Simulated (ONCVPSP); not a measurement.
**Building the ONCV potential for Th (PBE, scalar-relativistic).**

* Element: thorium
* Generator: ONCVPSP 4.0.1
* Type: optimised norm-conserving Vanderbilt (ONCV)
* Functional: PBE
* Relativity: scalar-relativistic
* Frozen core: [Xe] 4f14 5d10
* Valence charge: 12
* Reference configuration: 5f1 6s2 6p6 6d1 7s2
* Partial waves: 6s+7s: rc 2.60 bohr, ncon 5, nbas 8, qcut 4.7 1/bohr, 2 projectors; 6p: rc 2.20 bohr, ncon 4, nbas 7, qcut 4.5 1/bohr, 2 projectors, debl 0.8 Ha; 6d: rc 3.65 bohr, ncon 5, nbas 10, qcut 5.2 1/bohr, 2 projectors, debl 3 Ha; 5f: rc 0.45 bohr, ncon 4, nbas 8, qcut 22.6 1/bohr, 2 projectors, debl 3.4 Ha
* Local potential: polynomial inside 0.35 bohr (lpopt 5, dvloc0 0 Ha)
* Core correction: Teter function, fcfact 4.75, rcfact 1.1

Problem. Does the generator finish with these settings?

Solution. No. ONCVPSP 4.0.1 stopped with "ERROR pspot: first pseudo wave function has node, program will stop": the optimised pseudo-wave of the first projector has a node, so the radial equation cannot be inverted for a potential. The 5f radius of 0.45 bohr lies inside the outermost node of the all-electron wave at 0.46 bohr. It happened in the f channel.

Timing: the ONCVPSP run behind this lasted 4.7 s of wall time on one thread (processor not recorded).
